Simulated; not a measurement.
Results of a calculation; reference values are marked as such.
Species: Hs12+. Configuration: [Hg] 5f10 6p5.5 7s0.5 (fractional occupations, a model configuration). Code: a radial shooting solver on a logarithmic mesh with Libxc functionals. Model: Dirac Kohn-Sham, BP86, spin-unpolarised, spherical densities, point nucleus; open shells are shared between the two j in proportion to 2j + 1.

Unscreened Slater integrals over Kohn-Sham orbitals (eV). Large and small components are both included. Empty in this configuration: 6d3/2.

| integral | value |
|---|---|
| F0(7s1/2,7s1/2) | 13.953 |
| F0(7s1/2,6p3/2) | 15.992 |
| G1(7s1/2,6p3/2) | 2.5288 |
| F0(7s1/2,5f7/2) | 17.378 |
| G3(7s1/2,5f7/2) | 1.2154 |
| F0(7s1/2,5f5/2) | 17.422 |
| G3(7s1/2,5f5/2) | 1.1913 |
| F0(7s1/2,6d3/2) | 15.478 |
| G2(7s1/2,6d3/2) | 4.0824 |
| F0(6p3/2,6p3/2) | 20.819 |
| F2(6p3/2,6p3/2) | 11.517 |
| F0(6p3/2,5f7/2) | 24.156 |
| F2(6p3/2,5f7/2) | 9.9793 |
| G2(6p3/2,5f7/2) | 4.3881 |
| G4(6p3/2,5f7/2) | 3.6536 |
| F0(6p3/2,5f5/2) | 24.254 |
| F2(6p3/2,5f5/2) | 9.8588 |
| G2(6p3/2,5f5/2) | 4.1694 |
| G4(6p3/2,5f5/2) | 3.5027 |
| F0(6p3/2,6d3/2) | 19.448 |
| F2(6p3/2,6d3/2) | 10.519 |
| G1(6p3/2,6d3/2) | 12.965 |
| G3(6p3/2,6d3/2) | 8.3276 |
| F0(5f7/2,5f7/2) | 32.845 |
| F2(5f7/2,5f7/2) | 16.922 |
| F4(5f7/2,5f7/2) | 11.357 |
| F6(5f7/2,5f7/2) | 8.4705 |
| F0(5f7/2,5f5/2) | 33.146 |
| F2(5f7/2,5f5/2) | 17.061 |
| F4(5f7/2,5f5/2) | 11.448 |
| G2(5f7/2,5f5/2) | 17.012 |
| G4(5f7/2,5f5/2) | 11.420 |
| G6(5f7/2,5f5/2) | 8.5183 |
| F0(5f7/2,6d3/2) | 21.905 |
| F2(5f7/2,6d3/2) | 8.0873 |
| G3(5f7/2,6d3/2) | 2.7858 |
| G5(5f7/2,6d3/2) | 2.2992 |
| F0(5f5/2,5f5/2) | 33.458 |
| F2(5f5/2,5f5/2) | 17.216 |
| F4(5f5/2,5f5/2) | 11.554 |
| F0(5f5/2,6d3/2) | 21.980 |
| F2(5f5/2,6d3/2) | 7.9721 |
| G1(5f5/2,6d3/2) | 2.8045 |
| G3(5f5/2,6d3/2) | 2.6703 |
| F0(6d3/2,6d3/2) | 18.387 |
| F2(6d3/2,6d3/2) | 10.109 |

The calculation behind this took 0.23 s on one thread (processor not recorded).
